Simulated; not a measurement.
Reactions of `CC(=O)[SeH]`.

Calculated with an electronic-structure code (gas phase, PBE0-D4/def2-TZVP geometries, no zero-point term in ΔE). CCSD(T)/CBS is the MP2 limit (def2-TZVPP, def2-QZVPP) plus CCSD(T) − MP2 in def2-TZVPP, frozen cores. This one scheme is used for every species. For Se outer-core shells are correlated without core-valence functions, which leaves a few kJ/mol of doubt a bond. Scalar relativity is left out up to krypton. One conformer a species, not always the lowest.

| reaction | HF/CBS(def2) (kJ/mol) | CCSD(T)/CBS(def2) (kJ/mol) |
| --- | --- | --- |
| `CC(=O)[SeH]` + `OBF` → `CC(=O)OBF` + H₂Se | -28 | 3 |
| `CC(=O)[SeH]` + `C1OCS1` → `[SeH]C1OCS1` + `CC=O` | 29 | 27 |
| `CC(=O)[SeH]` + `CC[SiH3]` → `[SiH3]CC[SeH]` + `CC=O` | 28 | 37 |
| `CC(=O)[SeH]` + `FC1C=N1` → `FC1([SeH])C=N1` + `CC=O` | 43 | 48 |

Largest T1 diagnostic: 0.015, for `CC(=O)OBF`.

Wall times of runs on species here: CCSD(T)/def2-TZVPP single point (11 runs), 1.4 s to 3.8 min each. They ran on 2 to 4 threads of various AMD EPYC, Arm Neoverse and Intel Xeon processors (where recorded). Some shared hosts; development build.
